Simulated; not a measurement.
Trend from Hf3+ to Rn3+: ionisation energy by Delta-SCF between NIST ground configurations, and size. Calculated with a radial shooting solver on a logarithmic mesh with Libxc functionals: scalar-relativistic Kohn-Sham, r2SCAN, spin-polarised, spherical densities, finite nucleus; open shells are filled with parallel spins first (spin-orbit coupling, left out, can overturn this in heavy ions); meta-GGA in the generalised Kohn-Sham scheme; Fermi nuclear charge, rms radius of each element as measured or else 0.836 A^(1/3) + 0.57 fm.

| species | configuration | IE (eV) | NIST (eV) | kind | -e(HOMO) (eV) | r at 0.001 e/bohr^3 (bohr) |
|---|---|---|---|---|---|---|
| Hf3+ | [Xe] 4f14 5d1 | 32.635 | 33.37 | semi-emp. | 27.257 (5d) | 3.26 |
| Ta3+ | [Xe] 4f14 5d2 | 35.495 | 35 | theory | 29.793 (5d) | 3.36 |
| W3+ | [Xe] 4f14 5d3 | 38.175 | 38.2 | semi-emp. | 32.217 (5d) | 3.39 |
| Re3+ | [Xe] 4f14 5d4 | 40.764 | 39 | theory | 34.566 (5d) | 3.38 |
| Os3+ | [Xe] 4f14 5d5 | 43.293 | 41 | theory | 36.866 (5d) | 3.35 |
| Ir3+ | [Xe] 4f14 5d6 | 40.686 | 40 | theory | 34.611 (5d) | 3.33 |
| Pt3+ | [Xe] 4f14 5d7 | 43.777 | 43 | theory | 37.305 (5d) | 3.30 |
| Au3+ | [Xe] 4f14 5d8 | 46.594 | 45 | theory | 39.843 (5d) | 3.26 |
| Hg3+ | [Xe] 4f14 5d9 | 49.293 | 48.6 | exp. | 42.295 (5d) | 3.22 |
| Tl3+ | [Xe] 4f14 5d10 | 51.925 | 51.14 | exp. | 44.696 (5d) | 3.18 |
| Pb3+ | [Xe] 4f14 5d10 6s1 | 42.693 | 42.333 | exp. | 38.207 (6s) | 3.36 |
| Bi3+ | [Hg] | 44.807 | 45.4 | exp. | 40.164 (6s) | 3.45 |
| Po3+ | [Hg] 6p1 | 34.647 | 36 | theory | 30.525 (6p) | 3.67 |
| At3+ | [Hg] 6p2 | 38.015 | 39.650 | semi-emp. | 33.467 (6p) | 3.74 |
| Rn3+ | [Hg] 6p3 | 41.034 | 37 | theory | 36.183 (6p) | 3.75 |

Reference values: NIST Atomic Spectra Database (exp. = measured, semi-emp. = semi-empirical, theory = theoretical value adopted there). Open shells are spherical and high-spin; term and fine-structure splittings are not resolved. Spin-orbit splitting is averaged out at the scalar-relativistic level.

Cost: 30 timed runs behind this took 0.3 to 0.35 s of wall time each (median 0.32 s), on one thread (processor not recorded).
